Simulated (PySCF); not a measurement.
Species: `CC(=O)CP(C)C(C)C`. The columns A, B, C and D hold Mulliken, IAO, Hirshfeld and ESP-fitted charges (e) of one PBE0/pcSseg-1 density (PySCF), in a shuffled order. Coordinates in Å (GFN2-xTB); the density's dipole moment is (-2.33, -0.71, 1.02) D.

```json
{"atom": "C1", "x": "3.043", "y": "-1.032", "z": "0.911", "A": "-0.482", "B": "-0.264", "C": "-0.129", "D": "-0.281"}
{"atom": "C2", "x": "2.462", "y": "-0.680", "z": "-0.434", "A": "+0.395", "B": "+0.151", "C": "+0.165", "D": "+0.691"}
{"atom": "O3", "x": "3.117", "y": "-0.214", "z": "-1.334", "A": "-0.420", "B": "-0.354", "C": "-0.241", "D": "-0.515"}
{"atom": "C4", "x": "0.985", "y": "-0.915", "z": "-0.549", "A": "-0.488", "B": "-0.421", "C": "-0.125", "D": "-0.660"}
{"atom": "P5", "x": "0.091", "y": "0.364", "z": "0.504", "A": "+0.472", "B": "+0.281", "C": "+0.169", "D": "-0.155"}
{"atom": "C6", "x": "0.587", "y": "1.852", "z": "-0.474", "A": "-0.610", "B": "-0.474", "C": "-0.167", "D": "-0.544"}
{"atom": "C7", "x": "-1.637", "y": "0.119", "z": "-0.197", "A": "-0.254", "B": "-0.550", "C": "-0.058", "D": "+0.296"}
{"atom": "C8", "x": "-2.532", "y": "1.262", "z": "0.273", "A": "-0.417", "B": "-0.215", "C": "-0.121", "D": "-0.522"}
{"atom": "C9", "x": "-2.206", "y": "-1.219", "z": "0.265", "A": "-0.417", "B": "-0.219", "C": "-0.122", "D": "-0.514"}
{"atom": "H10", "x": "2.918", "y": "-2.096", "z": "1.103", "A": "+0.161", "B": "+0.134", "C": "+0.054", "D": "+0.079"}
{"atom": "H11", "x": "2.500", "y": "-0.484", "z": "1.681", "A": "+0.164", "B": "+0.153", "C": "+0.041", "D": "+0.090"}
{"atom": "H12", "x": "4.098", "y": "-0.778", "z": "0.947", "A": "+0.164", "B": "+0.136", "C": "+0.049", "D": "+0.082"}
{"atom": "H13", "x": "0.728", "y": "-1.897", "z": "-0.150", "A": "+0.155", "B": "+0.167", "C": "+0.046", "D": "+0.243"}
{"atom": "H14", "x": "0.662", "y": "-0.828", "z": "-1.590", "A": "+0.151", "B": "+0.157", "C": "+0.043", "D": "+0.213"}
{"atom": "H15", "x": "0.267", "y": "1.766", "z": "-1.512", "A": "+0.144", "B": "+0.140", "C": "+0.042", "D": "+0.158"}
{"atom": "H16", "x": "1.671", "y": "1.945", "z": "-0.442", "A": "+0.164", "B": "+0.165", "C": "+0.041", "D": "+0.231"}
{"atom": "H17", "x": "0.155", "y": "2.744", "z": "-0.025", "A": "+0.155", "B": "+0.152", "C": "+0.043", "D": "+0.187"}
{"atom": "H18", "x": "-1.578", "y": "0.131", "z": "-1.293", "A": "+0.124", "B": "+0.140", "C": "+0.033", "D": "+0.066"}
{"atom": "H19", "x": "-2.178", "y": "2.221", "z": "-0.101", "A": "+0.138", "B": "+0.122", "C": "+0.039", "D": "+0.149"}
{"atom": "H20", "x": "-3.551", "y": "1.114", "z": "-0.082", "A": "+0.142", "B": "+0.121", "C": "+0.043", "D": "+0.130"}
{"atom": "H21", "x": "-2.551", "y": "1.303", "z": "1.361", "A": "+0.140", "B": "+0.119", "C": "+0.037", "D": "+0.160"}
{"atom": "H22", "x": "-3.230", "y": "-1.334", "z": "-0.089", "A": "+0.142", "B": "+0.120", "C": "+0.043", "D": "+0.138"}
{"atom": "H23", "x": "-2.213", "y": "-1.271", "z": "1.352", "A": "+0.141", "B": "+0.118", "C": "+0.037", "D": "+0.150"}
{"atom": "H24", "x": "-1.622", "y": "-2.053", "z": "-0.117", "A": "+0.135", "B": "+0.120", "C": "+0.037", "D": "+0.128"}
```

Which column most likely holds the ESP-fitted charges?

D. Σ q r misses the density's dipole by 0.04 D (D), 1.12 D (C), 2.77 D (A), 2.93 D (B). Charges fitted to the outside potential are the only set here that is tied to the molecule's multipoles.

And the Hirshfeld charges?

C. The mean sizes are 0.080 e (C), 0.208 e (B), 0.257 e (A), 0.266 e (D), and Hirshfeld charges are commonly the smallest of these schemes.

As computed, A = IAO, B = Mulliken, C = Hirshfeld, D = ESP-fitted. Hydrogens on carbon: IAO +0.12 to +0.16, Mulliken +0.12 to +0.17, Hirshfeld +0.03 to +0.05, ESP-fitted +0.07 to +0.24 e.

The IAO scheme projects the occupied orbitals on a minimal set of polarised atomic orbitals and counts the electrons in each atom's part of it. The Hirshfeld scheme divides the density at each point in proportion to the densities of the neutral, spherically averaged free atoms.

The structure is a single GFN2-xTB conformer in the gas phase; no vibrational or solvent corrections.

The run behind these numbers computed NMR shieldings as well. Hardware: one thread, Intel Xeon Platinum 8488C (x86_64) (shared host). Cost: 72 s wall (grids of density and orbitals included), 1.1 GiB resident at most.

Conformer computed: `[CH3:1][C:2](=[O:3])[CH2:4][P:5]([CH3:6])[CH:7]([CH3:8])[CH3:9]`: C1–C2–C4–P5 70°, C2–C4–P5–C6 66°, C4–P5–C7–C8 -168°.
